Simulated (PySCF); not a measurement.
Run record: geometry optimisation, MoCp(NO)2Me (`[CH3][Mo-]1234(<-[N]#[O+])(<-[N]#[O+])<-[cH]5[cH]->1[cH]->2[cH-]->3[cH]->45`).

Method: PBE0-D3(BJ)/def2-SVP geometry optimisation, gas phase, def2 core potentials past Kr (PySCF 2.14.0). Start geometry: GFN2-xTB. The input is one job of a driver script: a line of settings, then coordinates in Å.

Input:
```
{"job": {"xc": "PBE0", "basis": "def2-SVP", "d3": "d3bj", "grid": 1, "maxiter": 30, "shake": 0.03, "kind": "geom"}, "charge": 0, "multiplicity": 1}
Mo     0.274140     0.269050    -0.528580
C      0.203000     1.325820     1.585750
C      1.207620     0.388590     1.528010
C      0.798480    -0.882540     1.367380
C     -0.715040    -0.753010     1.306330
C     -1.016780     0.654470     1.434990
H      0.349690     2.381270     1.848080
H      2.356030     0.615450     1.762380
H      1.218340    -1.815460     1.554090
H     -1.438150    -1.546400     1.398330
H     -2.018480     1.054390     1.628980
N      1.599610     0.245970    -1.616160
O      2.438180     0.255200    -2.370920
N     -0.549640     1.533840    -1.608370
O     -0.960880     2.327320    -2.326630
C     -0.802580    -1.255620    -1.568400
H     -0.397030    -2.231940    -1.282200
H     -0.730600    -1.241900    -2.658650
H     -1.878670    -1.331040    -1.369830
```

Output:
```
step   0  E = -560.61061164  max force = 0.132654
step   1  E = -560.65398314  max force = 0.030989
step   2  E = -560.66033521  max force = 0.014338
step   3  E = -560.66354271  max force = 0.013898
step   4  E = -560.66418383  max force = 0.006708
step   5  E = -560.66444334  max force = 0.002106
step   6  E = -560.66457999  max force = 0.002307
step   7  E = -560.66468606  max force = 0.002725
step   8  E = -560.66476065  max force = 0.001842
step   9  E = -560.66482219  max force = 0.001030
step  10  E = -560.66486509  max force = 0.000981
step  11  E = -560.66489929  max force = 0.001092
step  12  E = -560.66493072  max force = 0.000786
step  13  E = -560.66496418  max force = 0.001014
step  14  E = -560.66499897  max force = 0.001220
step  15  E = -560.66502741  max force = 0.000925
step  16  E = -560.66504415  max force = 0.000590
step  17  E = -560.66504938  max force = 0.000495
step  18  E = -560.66504918  max force = 0.000514
step  19  E = -560.66504945  max force = 0.000256
optimisation converged
```

Energies in Eh; «max force» is the largest Cartesian gradient component in Eh/bohr.

Question: How much energy does the optimisation release, in kJ/mol?

Answer: E(step 0) − E(last step) = 0.054438 Eh, which is 142.9 kJ/mol.

Question: Give the first gradient maximum in eV/Å.

Answer: With 1 Eh/bohr = 51.422 eV/Å, 6.821 eV/Å.

Main results: final energy -560.66505 Eh after 19 steps; dipole 3.40 D.

The run took 11 min on Arm Neoverse V2, one thread (shared host), and the process peaked at 1.1 GiB of memory.
Labels such as C1 count atoms from 1, the log's own numbers from 0.
